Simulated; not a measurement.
Nudged elastic band run: CH$_{7}$GeNS

Input file:

```yaml
crystal:
  periodic: [false, false, false]
  atoms:
    - { symbol: S, position_ang: [-1.59733, 1.644023, -0.588718] }
    - { symbol: C, position_ang: [0.165367, 1.028462, -0.81654] }
    - { symbol: "N", position_ang: [0.404467, -0.381344, -0.756406] }
    - { symbol: Ge, position_ang: [0.386899, -1.275296, 0.878125] }
    - { symbol: H, position_ang: [-1.671916, 1.37711, 0.745401] }
    - { symbol: H, position_ang: [0.798301, 1.552644, -0.071749] }
    - { symbol: H, position_ang: [0.429377, 1.433819, -1.816109] }
    - { symbol: H, position_ang: [-0.090468, -0.88805, -1.499292] }
    - { symbol: H, position_ang: [-0.995186, -1.268669, 1.603536] }
    - { symbol: H, position_ang: [1.426421, -0.546621, 1.768113] }
    - { symbol: H, position_ang: [0.809467, -2.733079, 0.574339] }
basis:
  gaussian: { orbitals: def2-SVP }
hamiltonian:
  xc: pbe
  dispersion: d4
neb:
  order_check: false
  images: 7
  f_tol: 0.05
  max_iterations: 60
  final_atoms:
    - { symbol: S, position_ang: [-1.59097566, 1.75350562, 0.27685332] }
    - { symbol: C, position_ang: [0.00234599, 1.36554176, -0.32240724] }
    - { symbol: "N", position_ang: [0.22118323, 0.09243941, -0.86770165] }
    - { symbol: Ge, position_ang: [0.47723727, -1.61970058, 0.71139245] }
    - { symbol: H, position_ang: [-2.1921051, 2.15291367, -0.89770778] }
    - { symbol: H, position_ang: [0.85922859, 1.78139554, 0.23049325] }
    - { symbol: H, position_ang: [-0.55645658, -0.24720556, -1.4456081] }
    - { symbol: H, position_ang: [1.10296766, 0.00682897, -1.3867107] }
    - { symbol: H, position_ang: [-0.63335753, -1.09552375, 1.66981296] }
    - { symbol: H, position_ang: [1.83468046, -1.0518268, 1.24600804] }
    - { symbol: H, position_ang: [0.54065069, -3.19536928, 0.80627544] }
  initial_path:
    images:
      - { positions_ang: [[-1.59733, 1.644023, -0.588718], [0.165367, 1.028462, -0.81654], [0.404467, -0.381344, -0.756406], [0.386899, -1.275296, 0.878125], [-1.671916, 1.37711, 0.745401], [0.798301, 1.552644, -0.071749], [0.429377, 1.433819, -1.816109], [-0.090468, -0.88805, -1.499292], [-0.995186, -1.268669, 1.603536], [1.426421, -0.546621, 1.768113], [0.809467, -2.733079, 0.574339]] }
      - { positions_ang: [[-1.63280215, 1.54744853, -0.46151072], [0.11194167, 1.03172172, -0.74934532], [0.34384778, -0.37682633, -0.78632934], [0.40389741, -1.29135721, 0.83914291], [-1.65355843, 1.70218665, 0.57987177], [0.75415319, 1.51844028, 0.01349589], [0.26328627, 1.21011173, -1.80058527], [0.22039467, -0.76831144, -1.46347235], [-0.98028117, -1.27177913, 1.59722662], [1.45501042, -0.60152832, 1.72395618], [0.77950935, -2.75710747, 0.52824962]] }
      - { positions_ang: [[-1.6682743, 1.45087406, -0.33430344], [0.05851634, 1.03498145, -0.68215064], [0.28322856, -0.37230866, -0.81625269], [0.42089581, -1.30741842, 0.80016082], [-1.63520087, 2.02726329, 0.41434255], [0.71000538, 1.48423655, 0.09874078], [0.09719554, 0.98640447, -1.78506154], [0.53125734, -0.64857289, -1.42765269], [-0.96537634, -1.27488926, 1.59091724], [1.48359983, -0.65643564, 1.67979936], [0.74955169, -2.78113595, 0.48216024]] }
      - { positions_ang: [[-1.70374645, 1.35429959, -0.20709616], [0.00509101, 1.03824117, -0.61495596], [0.22260935, -0.367791, -0.84617603], [0.43789422, -1.32347964, 0.76117874], [-1.6168433, 2.35233994, 0.24881332], [0.66585758, 1.45003283, 0.18398567], [-0.06889519, 0.7626972, -1.76953781], [0.84212001, -0.52883433, -1.39183304], [-0.95047151, -1.27799939, 1.58460787], [1.51218925, -0.71134295, 1.63564254], [0.71959404, -2.80516442, 0.43607087]] }
      - { positions_ang: [[-1.73921861, 1.25772512, -0.07988888], [-0.04833432, 1.04150089, -0.54776128], [0.16199013, -0.36327333, -0.87609938], [0.45489262, -1.33954085, 0.72219665], [-1.59848573, 2.67741658, 0.08328409], [0.62170977, 1.4158291, 0.26923055], [-0.23498592, 0.53898994, -1.75401408], [1.15298268, -0.40909577, -1.35601338], [-0.93556667, -1.28110952, 1.57829849], [1.54077867, -0.76625027, 1.59148573], [0.68963639, -2.8291929, 0.38998149]] }
      - { positions_ang: [[-1.70215787, 1.38167025, 0.00929667], [-0.03566425, 1.12251111, -0.49142277], [0.1767884, -0.24934514, -0.87399994], [0.46047878, -1.40958078, 0.7194956], [-1.74689057, 2.54629085, -0.16196388], [0.68108947, 1.50722071, 0.25954623], [-0.31535358, 0.34244106, -1.67691258], [1.14047892, -0.30511459, -1.36368771], [-0.86001439, -1.23471308, 1.60117711], [1.61425411, -0.8376444, 1.50511631], [0.65238996, -2.92073699, 0.49405498]] }
      - { positions_ang: [[-1.66509713, 1.50561537, 0.09848222], [-0.02299417, 1.20352133, -0.43508426], [0.19158668, -0.13541696, -0.87190051], [0.46606494, -1.47962072, 0.71679455], [-1.89529541, 2.41516512, -0.40721184], [0.74046918, 1.59861232, 0.2498619], [-0.39572125, 0.14589219, -1.59981109], [1.12797517, -0.2011334, -1.37136204], [-0.7844621, -1.18831663, 1.62405572], [1.68772956, -0.90903854, 1.41874688], [0.61514354, -3.01228109, 0.59812847]] }
      - { positions_ang: [[-1.62803639, 1.6295605, 0.18766777], [-0.01032409, 1.28453154, -0.37874575], [0.20638495, -0.02148877, -0.86980108], [0.47165111, -1.54966065, 0.7140935], [-2.04370025, 2.28403939, -0.65245981], [0.79984888, 1.69000393, 0.24017758], [-0.47608891, -0.05065669, -1.52270959], [1.11547141, -0.09715222, -1.37903637], [-0.70890982, -1.14192019, 1.64693434], [1.76120501, -0.98043267, 1.33237746], [0.57789711, -3.10382518, 0.70220195]] }
      - { positions_ang: [[-1.59097566, 1.75350562, 0.27685332], [0.00234599, 1.36554176, -0.32240724], [0.22118323, 0.09243941, -0.86770165], [0.47723727, -1.61970058, 0.71139245], [-2.1921051, 2.15291367, -0.89770778], [0.85922859, 1.78139554, 0.23049325], [-0.55645658, -0.24720556, -1.4456081], [1.10296766, 0.00682897, -1.3867107], [-0.63335753, -1.09552375, 1.66981296], [1.83468046, -1.0518268, 1.24600804], [0.54065069, -3.19536928, 0.80627544]] }
```

Run as:

```bash
$ dft run input.yaml --threads 2 --pin off --max-ram 3072MiB --backend cpu --events-out ev --progress --plain --runs-dir out
```

Output, in part (warnings, iteration lines, the closing report on the highest movable image, with atoms numbered from 0):

```
NEB end point (image 0): max|allowed force component| = 1.210e-2 eV/Å (the criterion of neb.relax_end_points is 1.000e-2)
NEB end point (image 8): max|allowed force component| = 1.976e-2 eV/Å (the criterion of neb.relax_end_points is 1.000e-2)
NEB iter   1: max|band force component| = 3.692e1 eV/Å  barrier→ = 10.4242 eV  barrier← = 8.2021 eV  Δτ_max = 0.2000 Å  (260 SCF iters)
NEB iter   2: max|band force component| = 6.641e0 eV/Å  barrier→ = 3.8181 eV  barrier← = 1.5960 eV  Δτ_max = 0.2000 Å  (247 SCF iters)
NEB iter   3: max|band force component| = 2.971e0 eV/Å  barrier→ = 3.6046 eV  barrier← = 1.3824 eV  Δτ_max = 0.2000 Å  (215 SCF iters)
NEB iter   4: max|band force component| = 1.448e0 eV/Å  barrier→ = 3.4801 eV  barrier← = 1.2580 eV  Δτ_max = 0.1975 Å  (218 SCF iters)
NEB iter   5: max|band force component| = 1.798e0 eV/Å  barrier→ = 3.2122 eV  barrier← = 0.9900 eV  Δτ_max = 0.1006 Å  (216 SCF iters)
NEB iter   6: max|band force component| = 2.128e0 eV/Å  barrier→ = 2.9267 eV  barrier← = 0.7046 eV  Δτ_max = 0.0501 Å  (208 SCF iters)
NEB iter   7: max|band force component| = 1.009e0 eV/Å  barrier→ = 2.7483 eV  barrier← = 0.5262 eV  Δτ_max = 0.0989 Å  (210 SCF iters)
NEB iter   8: max|band force component| = 7.477e-1 eV/Å  barrier→ = 2.4978 eV  barrier← = 0.2757 eV  Δτ_max = 0.0994 Å  (211 SCF iters)
NEB iter   9: max|band force component| = 9.548e-1 eV/Å  barrier→ = 2.4184 eV  barrier← = 0.1963 eV  CI = image 6  Δτ_max = 0.2000 Å  (208 SCF iters)
NEB iter  10: max|band force component| = 1.420e0 eV/Å  barrier→ = 2.7431 eV  barrier← = 0.5210 eV  CI = image 6  Δτ_max = 0.1011 Å  (226 SCF iters)
NEB iter  11: max|band force component| = 1.365e0 eV/Å  barrier→ = 2.8835 eV  barrier← = 0.6613 eV  CI = image 6  Δτ_max = 0.2000 Å  (213 SCF iters)
NEB iter  12: max|band force component| = 1.512e0 eV/Å  barrier→ = 3.0708 eV  barrier← = 0.8486 eV  CI = image 6  Δτ_max = 0.1981 Å  (216 SCF iters)
NEB iter  13: max|band force component| = 1.182e0 eV/Å  barrier→ = 3.1911 eV  barrier← = 0.9689 eV  CI = image 6  Δτ_max = 0.2000 Å  (230 SCF iters)
NEB iter  14: max|band force component| = 9.897e-1 eV/Å  barrier→ = 3.2514 eV  barrier← = 1.0293 eV  CI = image 6  Δτ_max = 0.2000 Å  (212 SCF iters)
NEB iter  15: max|band force component| = 6.479e-1 eV/Å  barrier→ = 3.1970 eV  barrier← = 0.9749 eV  CI = image 6  Δτ_max = 0.1980 Å  (206 SCF iters)
NEB iter  16: max|band force component| = 5.061e-1 eV/Å  barrier→ = 3.1511 eV  barrier← = 0.9289 eV  CI = image 6  Δτ_max = 0.1954 Å  (210 SCF iters)
NEB iter  17: max|band force component| = 3.829e-1 eV/Å  barrier→ = 3.1155 eV  barrier← = 0.8934 eV  CI = image 6  Δτ_max = 0.1981 Å  (205 SCF iters)
NEB iter  18: max|band force component| = 3.785e-1 eV/Å  barrier→ = 3.1035 eV  barrier← = 0.8813 eV  CI = image 6  Δτ_max = 0.1020 Å  (214 SCF iters)
NEB iter  19: max|band force component| = 2.856e-1 eV/Å  barrier→ = 3.0957 eV  barrier← = 0.8735 eV  CI = image 6  Δτ_max = 0.1004 Å  (210 SCF iters)
NEB iter  20: max|band force component| = 7.143e-1 eV/Å  barrier→ = 3.0929 eV  barrier← = 0.8708 eV  CI = image 6  Δτ_max = 0.0503 Å  (216 SCF iters)
NEB iter  21: max|band force component| = 1.392e-1 eV/Å  barrier→ = 3.0902 eV  barrier← = 0.8680 eV  CI = image 6  Δτ_max = 0.0993 Å  (203 SCF iters)
NEB iter  22: max|band force component| = 2.237e-1 eV/Å  barrier→ = 3.0896 eV  barrier← = 0.8675 eV  CI = image 6  Δτ_max = 0.0505 Å  (204 SCF iters)
NEB iter  23: max|band force component| = 3.225e-1 eV/Å  barrier→ = 3.0894 eV  barrier← = 0.8673 eV  CI = image 6  Δτ_max = 0.0250 Å  (206 SCF iters)
NEB iter  24: max|band force component| = 2.160e-1 eV/Å  barrier→ = 3.0894 eV  barrier← = 0.8672 eV  CI = image 6  Δτ_max = 0.0500 Å  (190 SCF iters)
NEB iter  25: max|band force component| = 2.159e-1 eV/Å  barrier→ = 3.0893 eV  barrier← = 0.8672 eV  CI = image 6  Δτ_max = 0.0997 Å  (184 SCF iters)
NEB iter  26: max|band force component| = 2.232e-1 eV/Å  barrier→ = 3.0893 eV  barrier← = 0.8672 eV  CI = image 6  Δτ_max = 0.0497 Å  (185 SCF iters)
NEB iter  27: max|band force component| = 1.770e-1 eV/Å  barrier→ = 3.0893 eV  barrier← = 0.8672 eV  CI = image 6  Δτ_max = 0.1015 Å  (176 SCF iters)
NEB iter  28: max|band force component| = 1.067e0 eV/Å  barrier→ = 3.0893 eV  barrier← = 0.8672 eV  CI = image 6  Δτ_max = 0.0505 Å  (203 SCF iters)
NEB iter  29: max|band force component| = 2.159e-1 eV/Å  barrier→ = 3.0893 eV  barrier← = 0.8672 eV  CI = image 6  Δτ_max = 0.0635 Å  (186 SCF iters)
NEB iter  30: max|band force component| = 7.791e-2 eV/Å  barrier→ = 3.0893 eV  barrier← = 0.8672 eV  CI = image 6  Δτ_max = 0.1016 Å  (187 SCF iters)
NEB iter  31: max|band force component| = 4.135e-1 eV/Å  barrier→ = 3.0893 eV  barrier← = 0.8672 eV  CI = image 6  Δτ_max = 0.0491 Å  (199 SCF iters)
NEB iter  32: max|band force component| = 1.056e-1 eV/Å  barrier→ = 3.0893 eV  barrier← = 0.8672 eV  CI = image 6  Δτ_max = 0.1005 Å  (188 SCF iters)
NEB iter  33: max|band force component| = 5.323e-1 eV/Å  barrier→ = 3.0893 eV  barrier← = 0.8672 eV  CI = image 6  Δτ_max = 0.0508 Å  (192 SCF iters)
NEB iter  34: max|band force component| = 4.834e-2 eV/Å  barrier→ = 3.0893 eV  barrier← = 0.8672 eV  CI = image 6  Δτ_max = 0.0000 Å  (393 SCF iters)
Total energy: -69962.38835236 eV, -2571.0703497393 hartree
Atom 0 at    -0.841822     1.832677     0.655926 Å, force    -0.000131     0.000028     0.000074 eV/Å
Atom 1 at     0.006452     1.351236    -0.817814 Å, force     0.000257    -0.000188    -0.000133 eV/Å
Atom 2 at     0.439215    -0.247202    -0.750761 Å, force    -0.000230     0.000128     0.000023 eV/Å
Atom 3 at     0.196031    -1.338188     0.814274 Å, force     0.000081     0.000005     0.000083 eV/Å
Atom 4 at    -2.141467     1.637357     0.261114 Å, force     0.000062     0.000010     0.000026 eV/Å
Atom 5 at     0.953946     1.919274    -0.882779 Å, force    -0.000011     0.000068     0.000067 eV/Å
Atom 6 at    -0.334953     0.110802    -1.497102 Å, force     0.000050    -0.000057    -0.000033 eV/Å
Atom 7 at     1.337392    -0.382463    -1.239645 Å, force    -0.000040     0.000021    -0.000081 eV/Å
Atom 8 at    -1.315836    -1.494671     1.062480 Å, force    -0.000008    -0.000033    -0.000006 eV/Å
Atom 9 at     0.949236    -0.750540     2.030493 Å, force    -0.000035     0.000008    -0.000015 eV/Å
Atom 10 at     0.817206    -2.695284     0.384514 Å, force     0.000005     0.000011    -0.000005 eV/Å
Dipole moment:     0.221338    -0.537108    -0.023431 e Å
```

The run converged. The profile has 2 maxima (images 2, 6) with wells between them (image 3): this band takes more than one step, which may be the mechanism or a detour left from its start path. Neighbouring images differ by up to 3.0 eV, so the band resolves the path poorly. A vibrational analysis at the climbing image gives one clearly imaginary mode, 1265i cm⁻¹: a first-order saddle point. The orbitals stay closed-shell, which can raise the energy where a bond breaks towards radicals; this wasn't checked here.

Final band (atoms are numbered from 1 in the order of the input):

```json
{"image": "0", "path coordinate (Å)": "0.00", "energy (eV)": "0.00", "C2–H7 (Å)": "1.11", "N3–H7 (Å)": "2.10"}
{"image": "1", "path coordinate (Å)": "1.40", "energy (eV)": "0.08", "C2–H7 (Å)": "1.11", "N3–H7 (Å)": "2.09"}
{"image": "2", "path coordinate (Å)": "2.80", "energy (eV)": "0.09", "C2–H7 (Å)": "1.11", "N3–H7 (Å)": "2.10"}
{"image": "3", "path coordinate (Å)": "4.19", "energy (eV)": "0.00", "C2–H7 (Å)": "1.11", "N3–H7 (Å)": "2.10"}
{"image": "4", "path coordinate (Å)": "5.59", "energy (eV)": "0.07", "C2–H7 (Å)": "1.11", "N3–H7 (Å)": "2.10"}
{"image": "5", "path coordinate (Å)": "6.99", "energy (eV)": "0.14", "C2–H7 (Å)": "1.11", "N3–H7 (Å)": "2.11"}
{"image": "6", "path coordinate (Å)": "8.39", "energy (eV)": "3.09", "C2–H7 (Å)": "1.45", "N3–H7 (Å)": "1.13"}
{"image": "7", "path coordinate (Å)": "10.19", "energy (eV)": "2.24", "C2–H7 (Å)": "2.04", "N3–H7 (Å)": "1.03"}
{"image": "8", "path coordinate (Å)": "11.99", "energy (eV)": "2.22", "C2–H7 (Å)": "2.04", "N3–H7 (Å)": "1.03"}
```

Run time: 8.4 min on 2 threads of Arm Neoverse V1 (shared host), peak memory 0.16 GiB.
